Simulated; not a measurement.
Consider the homolysis of the C–H bond: `C[Si](O)(O)Cl` → `[CH2][Si](O)(O)Cl`• + H•.

Isolated molecules relaxed with PBE0-D4/def2-TZVP; ΔE leaves out vibrations. CCSD(T)/CBS is the MP2 limit (def2-TZVPP, def2-QZVPP) plus CCSD(T) − MP2 in def2-TZVPP, frozen cores. This one scheme is used for every species, atoms too. Functionals use def2-TZVPP. Open shells (•) are unrestricted, without spin–orbit coupling. Each species was taken in one conformer, which may not be the lowest.

| level | ΔE (eV) | difference from CCSD(T)/CBS |
| --- | --- | --- |
| PBE-D4 | 4.65 | -0.13 |
| PBE0-D4 | 4.63 | -0.15 |
| ωB97M-V | 4.77 | -0.01 |
| B2PLYP | 4.68 | -0.10 |
| PBE | 4.64 | -0.14 |
| CCSD/def2-TZVPP | 4.66 | -0.12 |
| HF/def2-QZVPP | 3.56 | -1.22 |
| MP2/def2-QZVPP | 4.75 | -0.03 |
| SCS-MP2/def2-QZVPP | 4.80 | 0.02 |
| MP2/CBS(def2) | 4.78 | 0.00 |
| CCSD(T)/CBS | 4.78 | 0 |

Largest T1 diagnostic among the species: 0.011.

In def2-TZVPP, CCSD(T) changes the Hartree–Fock value by +1.15 eV (the triples alone add +0.05 eV) and MP2 changes it by +1.14 eV; breaking electron pairs costs correlation energy, which Hartree–Fock lacks.

CCSD(T)/CBS has its own doubt, a few kJ/mol and more with outer-core shells, so smaller differences from it don't rank the levels.

Wall-clock times of runs on species here (10 atoms): B97M-V/def2-TZVPP single point, 2.5 s; PBE0-D4/def2-TZVP vibrational analysis, 60 s. They ran on 4 threads of AMD EPYC 9R45. The hosts were shared with other jobs. The program was a development build.
